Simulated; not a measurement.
**One reagent, a row of partners**

Four-centre ligand exchange: AsH₃ meets different compounds of Si. Each row is one chosen step, not always the lowest open to these reactants.

Gas-phase electronic energies, without zero-point energy, by CCSD(T) at an estimated basis limit (MP2 extrapolated from triple and quadruple zeta, plus CCSD(T) − MP2 in triple zeta); the program, def2-TZVPP and QZVPP, frozen cores, on PBE0-D4/def2-TZVP structures. Extrapolation: Hartree–Fock as exp(−7.88 √X), correlation as X^−2.97. All energies, in kcal/mol, count from the separated reactants, without counterpoise correction; the start and end structures are the complexes reached by relaxing down from the saddle, and deeper ones may exist. Brackets give SMILES, or, where every atom is bracketed, only which atoms are joined. Steps whose reference was doubtful or whose search ended elsewhere are left out.

| reactants | products | broken | formed | start structure | saddle | end structure |
| --- | --- | --- | --- | --- | --- | --- |
| CH₇NSi ([CH3][SiH2][NH2]) + AsH₃ | CH₇AsSi ([CH3][SiH2][AsH2]) + NH₃ | As–H, N–Si | As–Si, H–N | -1.88 | 31.88 | 0.78 |
| SiH₄S ([SiH3][SH]) + AsH₃ | SiAsH₅ ([SiH3][AsH2]) + H₂S | As–H, S–Si | As–Si, H–S | -2.23 | 55.47 | 3.94 |
| SiNH₅O ([NH2][SiH2][OH]) + AsH₃ | SiAsH₅O ([OH][SiH2][AsH2]) + NH₃ | As–H, N–Si | As–Si, H–N | -3.32 | ? | 5.20 |
| SiNH₅S ([NH2][SiH2][SH]) + AsH₃ | SiAsNH₆ ([NH2][SiH2][AsH2]) + H₂S | As–H, S–Si | As–Si, H–S | -1.60 | 48.79 | 7.32 |
| SiH₄SO ([OH][SiH2][SH]) + AsH₃ | SiAsH₅O ([OH][SiH2][AsH2]) + H₂S | As–H, S–Si | As–Si, H–S | -2.29 | 51.92 | 7.91 |
| CH₆OSi ([CH3][SiH2][OH]) + AsH₃ | CH₇AsSi ([CH3][SiH2][AsH2]) + H₂O | As–H, O–Si | As–Si, H–O | -2.37 | 45.83 | 11.22 |

(1) What is the height of the saddle for SiNH₅O ([NH2][SiH2][OH]) + AsH₃? (Judge from chemistry; the value comes from the calculation.)

No T1 diagnostic of these runs exceeds 0.013. The filled d shells of As are correlated in sets not built for that, so values that involve them are less sure.

For scale, one of the runs: CCSD(T)/def2-TZVPP, 292 basis functions, launched by `dft run in.yaml --threads 8 --pin off --events-out ev --progress --plain --max-ram 19148MiB`. The run took 3.5 min on 8 CPU threads of an Arm Neoverse V2 (shared host), with 8.8 GiB of host memory at its peak.

Answers

(1) By the calculation: 30.50 kcal/mol relative to the separated reactants, the lowest of the series; above its start structure the barrier is 30.50 − (-3.32) ≈ 33.82 kcal/mol.
